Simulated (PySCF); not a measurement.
Cost against size for one kind of job: PBE0-D3(BJ)/def2-SVP geometry optimisation, gas phase in PySCF 2.14.0; work: geometry optimisation from a GFN2-xTB start shaken at random. Hardware: an Arm Neoverse V1 with one thread, no GPU (shared host). The host was shared with other jobs, so the times are rough. Peak memory is the resident size of the whole Python process, interpreter and libraries included.

| species (SMILES) | atoms | electrons | basis functions | SCF cycles | gradient evaluations | wall time | peak memory |
| --- | --- | --- | --- | --- | --- | --- | --- |
| FBC1=C(F)C1 | 9 | 44 | 99 | 81 | 12 | ? | ? |
| C[Si@H](O)C#N | 10 | 46 | 99 | 74 | 11 | ? | ? |
| C1C[NH][AlH][NH]1 | 12 | 46 | 109 | 62 | 9 | 37 s | 0.46 GiB |
| C=CB[NH][GeH3] | 13 | 64 | 128 | 55 | 8 | 51 s | 0.54 GiB |
| CP(CP)CC#N | 16 | 70 | 151 | 54 | 8 | 79 s | 0.66 GiB |

Estimate the withheld figures.

`FBC1=C(F)C1`: 39 s, 0.40 GiB; `C[Si@H](O)C#N`: 32 s, 0.41 GiB.

Which species took longest, and how many times the shortest run?

`CP(CP)CC#N`, at 79 s: about 2.5 times the shortest (32 s).
